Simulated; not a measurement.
Reactions of CH7BOSi, SMILES `BOC[SiH3]`.

Calculated with an electronic-structure code (gas phase, PBE0-D4/def2-TZVP geometries, no zero-point term in ΔE). CBS: MP2 limit from def2 TZ/QZ plus the TZ coupled-cluster correction, frozen cores. This one scheme is used for every species. Functionals use def2-TZVPP. Elements past krypton have def2 core potentials. For Br, Ge, Sb, Sn outer-core shells are correlated without core-valence functions, which leaves a few kJ/mol of doubt a bond. Scalar relativity is left out up to krypton. One conformer a species, not always the lowest.

```csv
reaction,r2SCAN-D4 (kcal/mol),ωB97M-V (kcal/mol),ωB97X-V (kcal/mol),B2PLYP (kcal/mol)
`BOC[SiH3]` → `BOC` + `[SiH2]`,56.6,51.0,54.4,50.6
`BOC[SiH3]` + `[NH2][Sn][OH]` → `[NH2][Sn][O][SiH3]` + `BOC`,-30.1,-30.1,-30.2,-31.4
`BOC[SiH3]` + `[AlH]1[SiH2][S]1` → `[SiH3][SiH]1[AlH][S]1` + `BOC`,-8.6,-6.2,-7.2,-7.2
`BOC[SiH3]` + `[OH][SbH2]` → `[OH][SbH][CH2][SiH3]` + `BO`,-24.2,-24.2,-23.0,-23.5
`BOC[SiH3]` + silanol → `BOCO[SiH3]` + SiH₄,7.9,8.0,6.9,7.9
`BOC[SiH3]` + `[GeH][Br]` → `BOC[SiH2]Br` + `[GeH2]`,11.0,9.4,9.3,11.6
`BOC[SiH3]` + `[OH][Sn][F]` → `[F][Sn][O][SiH3]` + `BOC`,-30.3,-30.8,-31.0,-32.1
`BOC[SiH3]` + `[F][Zn][Cl]` → `[SiH3][Zn][Cl]` + `BOCF`,11.8,12.4,13.0,13.6
`BOC[SiH3]` + H₂O → `BOCO` + SiH₄,7.0,7.3,6.2,6.6
`BOC[SiH3]` + `[OH][Ge][Cl]` → `[SiH3][O][Ge][Cl]` + `BOC`,-26.5,-26.7,-26.8,-27.9
```

(1) Give the CCSD(T)/CBS values in the same order. (An estimate is asked.)

Largest T1 diagnostic: 0.018, for `[OH][Sn][F]`.

## Answers

(1) Computed: 51.8, -31.0, -7.7, -26.6, 8.8, 9.2, -31.3, 16.2, 9.0, -27.6 kcal/mol.

Wall times of runs on species here (3 to 12 atoms): PBE0-D4/def2-TZVPP single point (25 runs), 0.2 to 6.5 s each; wB97X-V/def2-TZVPP single point (25 runs), 0.5 to 22 s each; PBE0-D4/def2-TZVP relaxation (25 runs), 0.8 s to 1.8 min each; PBE0-D4/def2-TZVP vibrational analysis (23 runs), 0.8 s to 3.4 min each. They ran on 2 to 4 threads of various AMD EPYC, Arm Neoverse and Intel Xeon processors (where recorded). Some hosts were shared, so the times are rough. The program was a development build.
